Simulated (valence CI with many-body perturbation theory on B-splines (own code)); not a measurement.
# Hs58+: calculated level list

Computed by valence CI with perturbative core correlation (CI+MBPT): four valence electrons over a frozen Dirac-Fock core [Kr] 4d10, a basis of 8 s, 8 p, 9 d, 9 f, 6 g, 3 h, 2 i functions for each j, with the one-electron correlation potential Σ1, the two-electron term Σ2, the three-electron term Σ3, Breit, model QED; selected CI, second order for the rest (own B-spline code, finite nucleus).

The last digits are not significant, and no measured levels were compared; by estimate large intervals hold to a few tenths of a per cent, small ones and those within an open d or f shell to about a per cent. Core correlation moves these levels by up to 15000 cm⁻¹, and in measured spectra 5 to 20 % of such shifts remained as error; rates that hang on mixing are uncertain with them. Only levels of the ground parity were solved; by the run's estimate the other parity begins above the list, which can be wrong where configurations are misplaced. The start configuration was taken from a lighter ion of the sequence.

Levels 46 to 64 of 64, with energies above the lowest level, (4f5/2^4) J=4. "Leading %" is the weight of the configuration and term that name the level; weights of strongly mixed levels are sums over their largest components and can fall short. In the jj column 3d3/2^4 stands for four electrons in 3d with j = 3/2. Lifetimes count E1, E2, E3, M1 and M2 decay at the calculated energies, and are blank where another channel may lead or the interval is too uncertain; long ones can be off by a factor of two.

```csv
No.,Configuration,Term,J,E (cm⁻¹),Leading %,Lifetime,Second component,Leading jj
46,4f⁴,⁵D,2,699350,52,1.53 μs,17 % 4f⁴ ¹D,4f5/2^2 4f7/2^2 (96 %)
47,4f⁴,³H,5,701710,33,,18 % 4f⁴ ³G,4f5/2^2 4f7/2^2 (91 %)
48,4f⁴,³G,4,705030,52,3.75 μs,25 % 4f⁴ ³H,4f5/2^2 4f7/2^2 (98 %)
49,4f⁴,³F,3,706250,45,,28 % 4f⁴ ³G,4f5/2^2 4f7/2^2 (94 %)
50,4f⁴,³G,3,710310,31,,22 % 4f⁴ ⁵D,4f5/2^2 4f7/2^2 (95 %)
51,4f⁴,¹L,8,713190,53,13.1 μs,43 % 4f⁴ ³K,4f5/2^2 4f7/2^2 (99 %)
52,4f⁴,⁵D,0,724290,58,962 ns,28 % 4f⁴ ¹S,4f5/2^2 4f7/2^2 (96 %)
53,4f⁴,³K,7,726950,55,,42 % 4f⁴ ³I,4f5/2^2 4f7/2^2 (99 %)
54,4f⁴,³H,5,753380,42,,22 % 4f⁴ ³I,4f5/2^2 4f7/2^2 (94 %)
55,4f⁴,¹I,6,758620,48,13.6 μs,30 % 4f⁴ ³I,4f5/2^2 4f7/2^2 (96 %)
56,4f⁴,³G,3,758730,38,2.12 μs,25 % 4f⁴ ³D,4f5/2^2 4f7/2^2 (95 %)
57,4f⁴,³G,4,767850,31,4.11 μs,26 % 4f⁴ ³F,4f5/2^2 4f7/2^2 (95 %)
58,4f⁴,³P,2,771330,34,,27 % 4f⁴ ³F,4f5/2^2 4f7/2^2 (94 %)
59,4f⁴,³P,1,786910,46,1.87 μs,39 % 4f⁴ ³D,4f5/2^2 4f7/2^2 (94 %)
60,4f⁴,³H,4,821860,42,1.91 μs,21 % 4f⁴ ¹G,4f5/2^2 4f7/2^2 (88 %)
61,4f⁴,³K,7,836260,45,804 ns,43 % 4f⁴ ⁵I,4f5/2 4f7/2^3 (97 %)
62,4f⁴,³F,2,836620,52,1.41 μs,30 % 4f⁴ ³P,4f5/2^2 4f7/2^2 (88 %)
63,4f⁴,³H,6,850770,65,,15 % 4f⁴ ¹I,4f5/2^2 4f7/2^2 (87 %)
64,4f⁴,⁵I,8,854800,47,1.14 μs,24 % 4f⁴ ¹L,4f5/2 4f7/2^3 (96 %)
```

Where two levels of one J and parity lie close, their mixing, g and order are uncertain.

The calculation behind this took 4.2 min on one thread of Arm Neoverse V1. The host was shared, so the time is rough.
